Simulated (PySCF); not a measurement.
These are r2SCAN-D4/def2-TZVP (PySCF 2.14.0) values and carry that method's errors.

```python
import json, numpy as np
from pyscf import gto, dft
from fastk import lowrank_exchange
atoms = """
C     -0.787165     0.002755    -0.035258
C      0.703931     0.022724     0.109459
F      1.256170     0.870037    -0.815496
F      1.218542    -1.223027    -0.138995
H     -1.189056     1.001189     0.141203
H     -1.219458    -0.689948     0.687798
H     -1.046079    -0.318947    -1.044987
H      1.063116     0.335216     1.096277
"""
def scf(charge, spin, dm0=None):
    mol = gto.M(atom=atoms, basis='def2-tzvp', ecp={}, charge=charge, spin=spin, verbose=4, max_memory=5040)
    mf = dft.KS(mol, xc='r2scan').density_fit(auxbasis="def2-universal-jkfit")
    mf.disp = 'd4'
    mf.grids.level = 4
    mf.conv_tol = 1e-8
    mf.max_cycle = 60
    mf.kernel(dm0)
    if not mf.converged:
        mf = mf.newton().run(mf.mo_coeff, mf.mo_occ).undo_soscf()
    return mf
mf = scf(0, 0)
lowrank_exchange(mf)  # same exchange matrices as the stock routine, built faster for response steps
e, occ = np.ravel(mf.mo_energy), np.ravel(mf.mo_occ)
ev = 27.211386245988
occupied, empty = np.sort(e[occ > 0]) * ev, np.sort(e[occ == 0]) * ev
print("highest occupied levels (eV):", np.round(occupied[-6:], 3))
print("lowest empty levels (eV):", np.round(empty[:6], 3))
res = dict(converged=bool(mf.converged), energy=mf.e_tot, dispersion=float(mf.get_dispersion()) if mf.do_disp() else 0.0, nlc=bool(mf.do_nlc()), nao=mf.mol.nao, cycles=mf.cycles,
           occupied=occupied[-8:].tolist(), empty=empty[:8].tolist(), dipole=mf.dip_moment().tolist(), s2=float(mf.spin_square()[0]),
           mulliken=mf.mulliken_pop(verbose=3)[1].tolist(), meta_lowdin=mf.mulliken_meta(verbose=3)[1].tolist())
mf.grids = dft.gen_grid.Grids(mf.mol).set(level=2).build()  # coarser grid for the response steps
for singlet, n in ((True, 6), (False, 3)):
    td = mf.TDA(); td.singlet = singlet; td.nstates = n; td.conv_tol = 1e-4; td.kernel(); td.analyze(verbose=3)
    res["singlets" if singlet else "triplets"] = dict(e=(td.e * ev).tolist(), converged=np.ravel(td.converged).tolist(), f=td.oscillator_strength().tolist() if singlet else None)
dm = mf.make_rdm1()
res["vertical"] = []
for charge, spin in [(1, 1)]:
    ion = scf(charge, spin, np.array([dm / 2, dm / 2]) if dm.ndim == 2 else dm.sum(0))
    res["vertical"].append(dict(charge=charge, spin=spin, energy=ion.e_tot, converged=bool(ion.converged), s2=float(ion.spin_square()[0]), homo=float(np.ravel(ion.mo_energy)[np.ravel(ion.mo_occ) > 0].max() * ev)))
json.dump(res, open("result.json", "w"))
```

Output (fastk is a local helper that only speeds up exchange builds; the second block of atomic charges is the meta-Löwdin one):

```
nuclear repulsion = 132.176758822085
number of shells = 60
number of NR pGTOs = 216
number of NR cGTOs = 148
basis = def2-tzvp
ecp = {}

******** <class 'pyscf.df.df_jk.DFRKS'> ********
method = DFRKS
initial guess = minao
damping factor = 0
level_shift factor = 0
DIIS = <class 'pyscf.scf.diis.CDIIS'>
diis_start_cycle = 1
diis_space = 8
diis_damp = 0
SCF conv_tol = 1e-08
SCF conv_tol_grad = None
SCF max_cycles = 60
direct_scf = False
XC library pyscf.dft.libxc version 7.1.2
    S. Lehtola, C. Steigemann, M. J. T. Oliveira, and M. A. L. Marques,  SoftwareX 7, 1–5 (2018)
XC functionals = r2scan
    J. W. Furness, A. D. Kaplan, J. Ning, J. P. Perdew, and J. Sun,  J. Phys. Chem. Lett. 11, 8208–8215 (2020)
    J. W. Furness, A. D. Kaplan, J. Ning, J. P. Perdew, and J. Sun,  J. Phys. Chem. Lett. 11, 9248–9248 (2020)
    J. W. Furness, A. D. Kaplan, J. Ning, J. P. Perdew, and J. Sun,  J. Phys. Chem. Lett. 11, 8208–8215 (2020)
    J. W. Furness, A. D. Kaplan, J. Ning, J. P. Perdew, and J. Sun,  J. Phys. Chem. Lett. 11, 9248–9248 (2020)
radial grids:
    Treutler-Ahlrichs [JCP 102, 346 (1995); DOI:10.1063/1.469408] (M4) radial grids

becke partition: Becke, JCP 88, 2547 (1988); DOI:10.1063/1.454033
grids dens level: 4
symmetrized grids: False
small_rho_cutoff = 0
Initial guess from minao.
tot grids = 177720
Calc dispersion correction with DFTD4.
Parameters: xc=r2scan, atm=True
init E= -278.513614759202
  HOMO = -0.367461452953041  LUMO = 0.0335105525648011  gap/eV = 10.91100
cycle= 1 E= -278.220991346101  delta_E= 0.293  |g|= 0.703  |ddm|= 1.96
  HOMO = -0.238633212455705  LUMO = 0.0581901807360694  gap/eV = 8.07698
cycle= 2 E= -278.089647444795  delta_E= 0.131  |g|= 1.17  |ddm|= 1.02
  HOMO = -0.298895370637087  LUMO = 0.0648387222102489  gap/eV = 9.89771
cycle= 3 E= -278.298553364236  delta_E= -0.209  |g|= 0.0993  |ddm|= 0.66
  HOMO = -0.30629514120595  LUMO = 0.0573993998150795  gap/eV = 9.89663
cycle= 4 E= -278.300459643049  delta_E= -0.00191  |g|= 0.0352  |ddm|= 0.0748
  HOMO = -0.305563589192925  LUMO = 0.0586316989333457  gap/eV = 9.91026
cycle= 5 E= -278.30073296513  delta_E= -0.000273  |g|= 0.00448  |ddm|= 0.0223
  HOMO = -0.305179208792403  LUMO = 0.0587233421098151  gap/eV = 9.90229
cycle= 6 E= -278.300736945839  delta_E= -3.98e-06  |g|= 0.00137  |ddm|= 0.00398
  HOMO = -0.305383362184386  LUMO = 0.0586640573802088  gap/eV = 9.90623
cycle= 7 E= -278.300737307323  delta_E= -3.61e-07  |g|= 0.000247  |ddm|= 0.0012
  HOMO = -0.305369379435088  LUMO = 0.0586633739419362  gap/eV = 9.90584
cycle= 8 E= -278.300737318505  delta_E= -1.12e-08  |g|= 6.46e-05  |ddm|= 0.000253
  HOMO = -0.305375237830642  LUMO = 0.058662880540896  gap/eV = 9.90598
cycle= 9 E= -278.300737319545  delta_E= -1.04e-09  |g|= 8.62e-06  |ddm|= 7.15e-05
  HOMO = -0.305374374317044  LUMO = 0.0586622147884456  gap/eV = 9.90594
Extra cycle  E= -278.300737319534  delta_E= 1.13e-11  |g|= 1.36e-05  |ddm|= 1.6e-05
converged SCF energy = -278.300737319534
highest occupied levels (eV): [-10.905 -10.554 -10.055  -9.899  -9.52   -8.31 ]
lowest empty levels (eV): [1.596 2.228 2.257 2.903 3.278 3.815]
Calc dispersion correction with DFTD4.
Parameters: xc=r2scan, atm=True
Dipole moment(X, Y, Z, Debye): -1.70126,  0.45706,  1.31948
 ** Mulliken atomic charges  **
charge of    0C =     -0.28715
charge of    1C =      0.30994
charge of    2F =     -0.21624
charge of    3F =     -0.21625
charge of    4H =      0.11524
charge of    5H =      0.11524
charge of    6H =      0.12085
charge of    7H =      0.05837
 ** Mulliken atomic charges  **
charge of    0C =     -0.37872
charge of    1C =      0.47199
charge of    2F =     -0.30600
charge of    3F =     -0.30600
charge of    4H =      0.13613
charge of    5H =      0.13613
charge of    6H =      0.13794
charge of    7H =      0.10854
tot grids = 67112

******** <class 'pyscf.tdscf.rks.TDA'> for <class 'pyscf.df.df_jk.DFRKS'> ********
nstates = 6 singlet
deg_eia_thresh = 1.000e-03
wfnsym = None
conv_tol = 0.0001
eigh lindep = 1e-12
eigh level_shift = 0
eigh max_cycle = 100

Excitation energies (eV)
[ 9.95777331 10.58263165 10.6537473  11.09582407 11.24999859 11.50063177]

** Singlet excitation energies and oscillator strengths **
Excited State   1:      9.95777 eV    124.51 nm  f=0.0243
Excited State   2:     10.58263 eV    117.16 nm  f=0.1511
Excited State   3:     10.65375 eV    116.38 nm  f=0.0002
Excited State   4:     11.09582 eV    111.74 nm  f=0.0078
Excited State   5:     11.25000 eV    110.21 nm  f=0.0281
Excited State   6:     11.50063 eV    107.81 nm  f=0.0492

******** <class 'pyscf.tdscf.rks.TDA'> for <class 'pyscf.df.df_jk.DFRKS'> ********
nstates = 3 triplet
deg_eia_thresh = 1.000e-03
wfnsym = None
conv_tol = 0.0001
eigh lindep = 1e-12
eigh level_shift = 0
eigh max_cycle = 100

Excitation energies (eV)
[ 9.38688515  9.99093439 10.04221856]

** Triplet excitation energies and oscillator strengths **
Excited State   1:      9.38689 eV    132.08 nm  f=0.0000
Excited State   2:      9.99093 eV    124.10 nm  f=0.0000
Excited State   3:     10.04222 eV    123.46 nm  f=0.0000

nuclear repulsion = 132.176758822085
number of shells = 60
number of NR pGTOs = 216
number of NR cGTOs = 148
basis = def2-tzvp
ecp = {}

******** <class 'pyscf.df.df_jk.DFUKS'> ********
method = DFUKS
initial guess = minao
damping factor = 0
level_shift factor = 0
DIIS = <class 'pyscf.scf.diis.CDIIS'>
diis_start_cycle = 1
diis_space = 8
diis_damp = 0
SCF conv_tol = 1e-08
SCF conv_tol_grad = None
SCF max_cycles = 60
direct_scf = False
number electrons alpha = 17  beta = 16
XC library pyscf.dft.libxc version 7.1.2
    S. Lehtola, C. Steigemann, M. J. T. Oliveira, and M. A. L. Marques,  SoftwareX 7, 1–5 (2018)
XC functionals = r2scan
    J. W. Furness, A. D. Kaplan, J. Ning, J. P. Perdew, and J. Sun,  J. Phys. Chem. Lett. 11, 8208–8215 (2020)
    J. W. Furness, A. D. Kaplan, J. Ning, J. P. Perdew, and J. Sun,  J. Phys. Chem. Lett. 11, 9248–9248 (2020)
    J. W. Furness, A. D. Kaplan, J. Ning, J. P. Perdew, and J. Sun,  J. Phys. Chem. Lett. 11, 8208–8215 (2020)
    J. W. Furness, A. D. Kaplan, J. Ning, J. P. Perdew, and J. Sun,  J. Phys. Chem. Lett. 11, 9248–9248 (2020)
radial grids:
    Treutler-Ahlrichs [JCP 102, 346 (1995); DOI:10.1063/1.469408] (M4) radial grids

becke partition: Becke, JCP 88, 2547 (1988); DOI:10.1063/1.454033
grids dens level: 4
symmetrized grids: False
small_rho_cutoff = 0
tot grids = 177720
Calc dispersion correction with DFTD4.
Parameters: xc=r2scan, atm=True
init E= -278.300573055703
  alpha nocc = 17  HOMO = -0.305375947100867  LUMO = 0.058662873563507
  beta  nocc = 16  HOMO = -0.349844115927017  LUMO = -0.305375947100867

WARN: HOMO -0.305375947100867 >= LUMO -0.305375947100867

cycle= 1 E= -277.814924515212  delta_E= 0.486  |g|= 0.301  |ddm|= 0.574
  alpha nocc = 17  HOMO = -0.664517787776687  LUMO = -0.273539642077304
  beta  nocc = 16  HOMO = -0.66072068976225  LUMO = -0.653793912274781
  HOMO = -0.660720689762  LUMO = -0.653793912275  gap/eV = 0.18849
cycle= 2 E= -277.697571139882  delta_E= 0.117  |g|= 0.57  |ddm|= 0.686
  alpha nocc = 17  HOMO = -0.631920958550473  LUMO = -0.203267509718249
  beta  nocc = 16  HOMO = -0.635309884770194  LUMO = -0.592425088392158
  HOMO = -0.63192095855  LUMO = -0.592425088392  gap/eV = 1.07474
cycle= 3 E= -277.836581357703  delta_E= -0.139  |g|= 0.215  |ddm|= 0.551
  alpha nocc = 17  HOMO = -0.623640056246359  LUMO = -0.189014068473143
  beta  nocc = 16  HOMO = -0.628219245246456  LUMO = -0.580952242516169
  HOMO = -0.623640056246  LUMO = -0.580952242516  gap/eV = 1.16159
cycle= 4 E= -277.857874985498  delta_E= -0.0213  |g|= 0.046  |ddm|= 0.122
  alpha nocc = 17  HOMO = -0.627553140714987  LUMO = -0.194122491259298
  beta  nocc = 16  HOMO = -0.622540674257453  LUMO = -0.579518343813188
  HOMO = -0.622540674257  LUMO = -0.579518343813  gap/eV = 1.17070
cycle= 5 E= -277.858807783705  delta_E= -0.000933  |g|= 0.028  |ddm|= 0.0438
  alpha nocc = 17  HOMO = -0.627899413175412  LUMO = -0.190889283581254
  beta  nocc = 16  HOMO = -0.623820691201774  LUMO = -0.577304544807493
  HOMO = -0.623820691202  LUMO = -0.577304544807  gap/eV = 1.26577
cycle= 6 E= -277.859078707236  delta_E= -0.000271  |g|= 0.0102  |ddm|= 0.018
  alpha nocc = 17  HOMO = -0.628877630683678  LUMO = -0.192116938704893
  beta  nocc = 16  HOMO = -0.623186517819471  LUMO = -0.577137680583739
  HOMO = -0.623186517819  LUMO = -0.577137680584  gap/eV = 1.25305
cycle= 7 E= -277.859131738095  delta_E= -5.3e-05  |g|= 0.00418  |ddm|= 0.0115
  alpha nocc = 17  HOMO = -0.629077071403274  LUMO = -0.192335404814742
  beta  nocc = 16  HOMO = -0.623559329498892  LUMO = -0.577172147933599
  HOMO = -0.623559329499  LUMO = -0.577172147934  gap/eV = 1.26226
cycle= 8 E= -277.859140088576  delta_E= -8.35e-06  |g|= 0.00101  |ddm|= 0.00285
  alpha nocc = 17  HOMO = -0.629131870407481  LUMO = -0.192397593328769
  beta  nocc = 16  HOMO = -0.623481224968174  LUMO = -0.577219988454441
  HOMO = -0.623481224968  LUMO = -0.577219988454  gap/eV = 1.25883
cycle= 9 E= -277.859140275505  delta_E= -1.87e-07  |g|= 0.00125  |ddm|= 0.00162
  alpha nocc = 17  HOMO = -0.62912630550543  LUMO = -0.19239956377374
  beta  nocc = 16  HOMO = -0.623477759398221  LUMO = -0.577216163534064
  HOMO = -0.623477759398  LUMO = -0.577216163534  gap/eV = 1.25884
cycle= 10 E= -277.859140765426  delta_E= -4.9e-07  |g|= 0.00056  |ddm|= 0.00106
  alpha nocc = 17  HOMO = -0.629094205003413  LUMO = -0.192390031038218
  beta  nocc = 16  HOMO = -0.623492703035851  LUMO = -0.577200010908442
  HOMO = -0.623492703036  LUMO = -0.577200010908  gap/eV = 1.25969
cycle= 11 E= -277.859140900856  delta_E= -1.35e-07  |g|= 0.000115  |ddm|= 0.000462
  alpha nocc = 17  HOMO = -0.629112576414664  LUMO = -0.192411761510747
  beta  nocc = 16  HOMO = -0.623508715109879  LUMO = -0.577223957293487
  HOMO = -0.62350871511  LUMO = -0.577223957293  gap/eV = 1.25947
cycle= 12 E= -277.859140906325  delta_E= -5.47e-09  |g|= 6.89e-05  |ddm|= 0.000131
  alpha nocc = 17  HOMO = -0.629100933018259  LUMO = -0.192400082440812
  beta  nocc = 16  HOMO = -0.623498761577241  LUMO = -0.577217412025629
  HOMO = -0.623498761577  LUMO = -0.577217412026  gap/eV = 1.25938
Extra cycle  E= -277.859140897046  delta_E= 9.28e-09  |g|= 0.000171  |ddm|= 0.000127
converged SCF energy = -277.859140897046  <S^2> = 0.75308642  2S+1 = 2.003084
```

Cost: about 2.5 core-minutes (a rough figure).
